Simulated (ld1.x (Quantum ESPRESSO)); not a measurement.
# How hard is this rhenium (Re) TM potential?

* Element: Re
* Generator: ld1.x (Quantum ESPRESSO) 7.5
* Type: norm-conserving Troullier–Martins (Kleinman–Bylander form)
* Functional: Wu–Cohen
* Relativity: non-relativistic
* Frozen core: [Xe] 4f14
* Valence charge: 7
* Reference configuration: 5d5 6s0 6p0 (charge +2)
* Partial waves: 6s (bound, empty): rc 2.45 bohr; 6p (bound, empty): rc 2.80 bohr; 5d (bound): rc 1.45 bohr
* Local potential: all-electron potential smoothed inside 1.35 bohr (lloc = -1)
* Core correction: a·sin(br)/r model core inside 1.15 bohr

The pseudo-atom Hamiltonian at the reference potential is diagonalised in spherical Bessel functions j_l(qr) that vanish at 20 bohr, with q² up to the cutoff. All-electron valence levels (Ry): 6s -1.2980, 6p -0.9318, 5d -1.6244.

How do the lowest levels (Ry) of each channel move with the cutoff, and are there ghosts?

```tsv
cutoff (Ry)	s #1	s #2	s #3	p #1	p #2	p #3	d #1	d #2	f #1	Σ f·Δε (mRy)
8	-7.7935	-1.2902	-0.5067	-0.9353	-0.5362	-0.3825	-1.1714	-0.4139	-0.3076	2265.0
15	-12.1774	-1.2973	-0.5068	-3.9625	-0.9316	-0.3906	-1.4790	-0.4615	-0.3112	726.7
25	-14.2434	-1.2978	-0.5090	-5.8729	-0.9317	-0.3914	-1.6113	-0.4798	-0.3131	65.4
40	-15.0052	-1.2980	-0.5168	-6.7417	-0.9318	-0.3918	-1.6238	-0.4819	-0.3140	3.0
55	-15.1202	-1.2980	-0.5239	-6.9389	-0.9318	-0.3919	-1.6241	-0.4819	-0.3142	1.3
80	-15.1382	-1.2980	-0.5282	-6.9790	-0.9318	-0.3919	-1.6244	-0.4819	-0.3142	0.1
400	-15.1395	-1.2980	-0.5286	-6.9812	-0.9318	-0.3919	-1.6244	-0.4819	-0.3142	0.0
```

Result: ghost states, extra bound levels that the all-electron valence spectrum of the same l lacks: s at -206.0 eV, p at -95.0 eV (a true bound ghost makes a file unfit for plane-wave use); 10 mRy is reached at 35 Ry and 1 mRy at 60 Ry.

Timing: the calculation behind this took 1.2 s of wall time on one thread (processor not recorded).
